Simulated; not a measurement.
Reactions of AlH7Si2 (`[AlH2][SiH2][SiH3]`).

Computed with an electronic-structure code on PBE0-D4/def2-TZVP structures; ΔE is electronic, products minus reactants. CCSD(T)/CBS adds triple-zeta CCSD(T) − MP2 to the extrapolated MP2 energy (def2 sets, frozen cores). This one scheme is used for every species. DFT in def2-TZVPP. Elements past krypton have def2 core potentials. For Ge, In outer-core shells are correlated without core-valence functions, which leaves a few kJ/mol of doubt a bond. Scalar relativity is left out up to krypton. Each species was taken in one conformer, which may not be the lowest. Close contacts that the SMILES don't draw, and that count in the energies: H···Al 2.01 Å in `[AlH2][SiH2][SiH2][SiH3]`; S···Al 2.50 Å in `[AlH2][O]CS[SiH3]`; Al···F 2.01 Å in `CB(F)[NH][AlH2]`.

```
                                                                                    reaction  CCSD(T)/CBS(def2) (eV)
                 `[AlH2][SiH2][SiH3]` + `CCCCC(C=O)CC` → `O=C[SiH2][SiH2][AlH2]` + `CCCCCCC`                    0.11
`[AlH2][SiH2][SiH3]` + `[OH][InH][NH][SiH3]` → `[AlH2][SiH2][SiH2][SiH3]` + `[NH2][InH][OH]`                       ?
                   `[AlH2][SiH2][SiH3]` + `OCS[SiH3]` → `[AlH2][O]CS[SiH3]` + `[SiH3][SiH3]`                   -1.55
                    `[AlH2][SiH2][SiH3]` + `[SH][GeH3]` → `[SiH3][SiH2][S][GeH3]` + `[AlH3]`                   -0.50
             `[AlH2][SiH2][SiH3]` + `O[Si]1(Cl)CO1` → `[SiH3]O[Si]1(Cl)CO1` + `[AlH2][SiH3]`                       ?
                                           `[AlH2][SiH2][SiH3]` + H₂ → `[AlH2][SiH3]` + SiH₄                   -0.08
                        `[AlH2][SiH2][SiH3]` + `CB(N)F` → `CB(F)[NH][AlH2]` + `[SiH3][SiH3]`                       ?
                     `[AlH2][SiH2][SiH3]` + `NC(O)(F)F` → `NC(F)(F)O[SiH3]` + `[AlH2][SiH3]`                   -0.75
                               `[AlH2][SiH2][SiH3]` + `CC` → `C[CH2][AlH2]` + `[SiH3][SiH3]`                    0.31
                 `[AlH2][SiH2][SiH3]` + `CB[SiH2]C` → `C[SiH2][B](C)[AlH2]` + `[SiH3][SiH3]`                    0.39
```

(1) Fill in the missing values. (Estimate.)

Largest T1 diagnostic: 0.016, for `[NH2][InH][OH]`.

Answers

(1) The calculation gave: `[AlH2][SiH2][SiH3]` + `[OH][InH][NH][SiH3]` → `[AlH2][SiH2][SiH2][SiH3]` + `[NH2][InH][OH]`: +0.44 eV; `[AlH2][SiH2][SiH3]` + `O[Si]1(Cl)CO1` → `[SiH3]O[Si]1(Cl)CO1` + `[AlH2][SiH3]`: -0.94 eV; `[AlH2][SiH2][SiH3]` + `CB(N)F` → `CB(F)[NH][AlH2]` + `[SiH3][SiH3]`: -0.87 eV.

Wall-clock times of runs on species here (2 to 25 atoms): PBE0-D4/def2-TZVPP single point (26 runs), 0.05 to 8.5 s each on 2 to 4 threads, plus one NVIDIA H100 GPU for 2 of the runs; PBE0-D4/def2-TZVP relaxation (26 runs), 0.15 s to 2.9 min each on 2 to 4 threads, plus one NVIDIA H100 GPU for 2 of the runs; PBE0-D4/def2-TZVP vibrational analysis (17 runs), 0.15 s to 4 min each on 2 to 4 threads; CCSD(T)/def2-TZVPP single point (26 runs), 0.1 s to 18 min each on 2 to 4 threads, plus one NVIDIA H100 GPU for 4 of the runs. They ran on various AMD EPYC, Arm Neoverse and Intel Xeon processors (where recorded). Some hosts and some GPUs were shared, so the times are rough. The program was a development build.
